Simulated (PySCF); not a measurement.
How methods differ on the ionisation energy of Ra⁶¹⁺

Ra⁶¹⁺ [Ar] 3d9 [3d3/2^4 3d5/2^5, M_J = 5/2] → Ra⁶²⁺ [Ar] 3d8 [3d3/2^4 3d5/2^4, M_J = 4], as a difference of total energies. All numbers are calculated (PySCF 2.14, the two-component X2C-1e Hamiltonian, in an uncontracted even-tempered set (15 s from 19 bohr⁻², ratio 2.8; 13 p from 25 bohr⁻², ratio 2.8; 8 d from 25 bohr⁻², ratio 2.8; 3 f from 90 bohr⁻², ratio 3)). Correlated levels: [Ne] frozen; the 72 highest virtual spinors dropped. "Screened" scales the spin-orbit matrix elements by Boettger's factors to mimic the two-electron term; Breit and QED terms are absent.

```
                    method  ionisation energy (eV)
           GHF (spin-free)                  6782.1
          GMP2 (spin-free)                  6783.5
 GHF (screened spin-orbit)                  6721.4
GMP2 (screened spin-orbit)                  6722.8
```

Breit and QED terms and the two-electron picture change are absent.

The spin-free rows relax to the high-spin LS determinant and lack the spin-orbit shift.

The labels give the starting determinants; with spin-orbit coupling the two ends relaxed to ⟨J²⟩ = 8.75, ⟨L²⟩ = 6.14, ⟨S²⟩ = 0.89 and ⟨J²⟩ = 20.00, ⟨L²⟩ = 13.40, ⟨S²⟩ = 1.82.

For comparison: 6718 ± 12 eV (theoretical estimate listed by NIST; NIST Atomic Spectra Database, ionization energies).
